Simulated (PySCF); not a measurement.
Molecular orbitals of HAt⁺

BLYP at R = 1.725 Å; basis H cc-pVTZ, At cc-pVTZ-PP with ECP60; scalar-relativistic core potentials; PySCF 2.14. State: ²Π (doublet), unpaired electrons π ↑. Only the outer orbitals are listed, counted within each symmetry, core potentials removing the inner ones.

```tsv
spin	orbital	occ.	ε (eV)	on H (%)	main shells (%)
α	4σ	1	-27.79	3	96 At s
α	5σ	1	-17.20	36	60 At p, 36 H s
α	3π	1	-14.88	0	100 At p
α	3π	1	-13.86	1	99 At p
α	6σ	0	-8.83	54	54 H s, 36 At p, 9 At d
α	7σ	0	-3.93	4	79 At s, 15 At d
α	4π	0	-2.40	5	94 At d
β	4σ	1	-27.26	4	96 At s
β	5σ	1	-17.06	39	57 At p, 38 H s
β	3π	1	-13.60	1	99 At p
β	3π	0	-13.69	1	99 At p
β	6σ	0	-8.69	52	52 H s, 39 At p, 8 At d
β	7σ	0	-3.61	5	80 At s, 13 At d
```

**Question.** Which are the highest filled and the lowest empty level, where do they sit, and how wide is the gap?

**Answer.** Highest filled β 3π at -13.60 eV (in %: 99 At p); lowest empty β 3π at -13.69 eV (in %: 99 At p); the gap at BLYP is -0.09 eV. Both belong to one degenerate shell, split only by its one-sided filling, so this is no excitation gap.

```
bond order (Mayer)                                                                                                 : 0.99
⟨S²⟩                                                                                                               : 0.752
charge on H (Mulliken, basis-dependent)                                                                            : 0.17
charge on H (Löwdin, basis-dependent)                                                                              : -0.07
dipole moment (positive dipole points towards At; it is taken about the centre of mass and depends on that origin) : -0.75 D
```

These are scalar-relativistic numbers at best; spin–orbit coupling would shift them, the dissociation energy most. Counting both spins, an empty level lies below a filled one in this solution, because spin and occupation are held. The state is the lowest determinant that a PBE0 search found; another state may lie lower at other levels.
